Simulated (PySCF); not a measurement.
CH3Cl2NSi2, SMILES C1[Si]([SiH2]N=1)(Cl)Cl. Heavy atoms are numbered as in [Cl:1][Si:2]1([Cl:3])[CH:4]=[N:5][SiH2:6]1. Hydrogens are named by the atom that carries them.

Geometry optimised at r2SCAN-D4/def2-SVP. The structure was generated by enumeration, and PubChem lists no compound with its InChIKey, so it may never have been made.

The numbers are results of B3LYP/def2-TZVP run with PySCF, not measurements.

ESP charges are fitted to the potential on shells at 1.4 to 2.0 van der Waals radii. Atomic charges (e), one atom of each kind:

```json
[
 {"atom": "Cl1", "meta-Löwdin": "-0.28", "Mulliken": "-0.22", "ESP fit": "-0.08"},
 {"atom": "Si2", "meta-Löwdin": "0.68", "Mulliken": "?", "ESP fit": "-0.03"},
 {"atom": "C4 (CH)", "meta-Löwdin": "-0.16", "Mulliken": "?", "ESP fit": "0.25"},
 {"atom": "N5", "meta-Löwdin": "-0.42", "Mulliken": "-0.26", "ESP fit": "-0.49"},
 {"atom": "Si6 (SiH2)", "meta-Löwdin": "0.50", "Mulliken": "0.29", "ESP fit": "0.48"},
 {"atom": "H on C4", "meta-Löwdin": "0.12", "Mulliken": "?", "ESP fit": "0.07"},
 {"atom": "H on Si6", "meta-Löwdin": "-0.08", "Mulliken": "-0.03", "ESP fit": "-0.07"}
]
```

### Question
What belongs in the gaps? (The exact figures need the calculation; the answer reports its results.)

### Answer

- Si2, Mulliken: 0.45
- C4 (CH), Mulliken: -0.10
- H on C4, Mulliken: 0.12

### Question
Give the Mayer and Wiberg (Löwdin basis) orders of the bonds. (An estimate is asked for; the answer gives what the named calculation found.)

### Answer

| bond | Mayer | Wiberg |
|---|---|---|
| Cl1–Si2 | 1.13 | 1.81 |
| Si2–Cl3 | 1.13 | 1.81 |
| Si2–C4 | 0.87 | 1.08 |
| C4–N5 | 1.85 | 2.30 |
| Si2–Si6 | 0.89 | 1.01 |
| N5–Si6 | 0.97 | 1.18 |
